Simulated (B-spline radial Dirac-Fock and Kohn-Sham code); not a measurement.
Hs⁷⁺: N5-O23O23 lines in intermediate coupling

System: hassium as Hs⁷⁺ in the configuration 1s2 2s2 2p6 3s2 3p6 3d10 4s2 4p6 4d10 4f14 5s2 5p6 5d10 5f14 6s2 6p6 6d1 (predicted ground configuration).

These are calculated numbers from a radial finite-basis atomic code; the model is Dirac-Fock ΔSCF + Breit + QED. The two-hole levels come from diagonalising the Coulomb interaction among the jj configurations; intensities are independent-particle Coulomb rates. Kinetic energies are from the vacuum level. No correlation. Open outer shells are spectators and are not coupled to the holes.

```csv
kinetic energy (eV),J,leading jj holes (weight),leading LS term (weight)
90.85,0,O2O2 (1.00),³P0 (0.65)
255.8,2,O2O3 (1.00),¹D2 (0.68)
259.3,1,O2O3 (1.00),³P1 (1.00)
414.1,0,O3O3 (1.00),¹S0 (0.65)
421.2,2,O3O3 (1.00),³P2 (0.68)
```

The intensity is shared as follows: 255.8 eV 66.5 %, 421.2 eV 17.1 %, 90.85 eV 10.6 %, 259.3 eV 3.4 %, 414.1 eV 2.5 %.

The strongest line, by its leading LS label ¹D2, lies at 255.8 eV. The mean weight of the leading component is 1.00 in jj and 0.73 in LS coupling, so jj labels describe these levels better.

Run: 70 s of CPU time on 1 thread of AMD EPYC 7R43 64-Core Processor (shared host), peak memory 0.64 GiB.
